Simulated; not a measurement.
Computed with an electronic-structure code on PBE0-D4/def2-TZVP structures; ΔE is electronic, products minus reactants. CCSD(T)/CBS is the MP2 limit (def2-TZVPP, def2-QZVPP) plus CCSD(T) − MP2 in def2-TZVPP, frozen cores. This one scheme is used for every species. Functionals use def2-TZVPP. One conformer a species, not always the lowest.

Reaction (ligand exchange at the Si–O bond): `CO[SiH2]CCl` + PH₃ → `P[SiH2]CCl` + CH₃OH

```json
{"level": "PBE-D4", "ΔE (kJ/mol)": "55.6"}
{"level": "BLYP", "ΔE (kJ/mol)": "74.4"}
{"level": "r2SCAN", "ΔE (kJ/mol)": "69.9"}
{"level": "MP2/def2-TZVPP", "ΔE (kJ/mol)": "76.0"}
```

(1) What does CCSD(T)/CBS give? (Best estimate.)

Largest T1 diagnostic among the species: 0.013.

Results:

(1) The program gave: +72.4 kJ/mol. The listed levels differ from it by -16.8, 2.0, -2.5, 3.6 kJ/mol.

From BLYP to BHLYP (50 % exact exchange), in def2-TZVPP and without D4, ΔE moves by +10.8 kJ/mol. Leaving LDA and LC-ωPBE aside and taking each functional with its dispersion term where it has one, the values, not all of them listed here, spread over 28.1 kJ/mol, from revPBE-D4 to CAM-B3LYP-D4. LDA lies +5.6 kJ/mol from PBE without D4. In def2-TZVPP, CCSD(T) changes the Hartree–Fock value by −19.2 kJ/mol (the triples alone add −3.1 kJ/mol) and MP2 changes it by −19.0 kJ/mol.

CCSD(T)/CBS has its own doubt, a few kJ/mol and more with outer-core shells, so smaller differences from it don't rank the levels.

Wall-clock times of runs on species here (4 to 12 atoms): revPBE-D4/def2-TZVPP single point (4 runs), 0.55 to 3.2 s each; CAM-B3LYP-D4/def2-TZVPP single point (4 runs), 0.75 to 6 s each; MP2/def2-QZVPP single point (2 runs), 24 to 31 s each; CCSD(T)/def2-TZVPP single point (4 runs), 1 s to 7 min each. They ran on 2 to 4 threads of Arm Neoverse V1 or Arm Neoverse V2 (where recorded). Some hosts were shared with other jobs. The program was a development build.
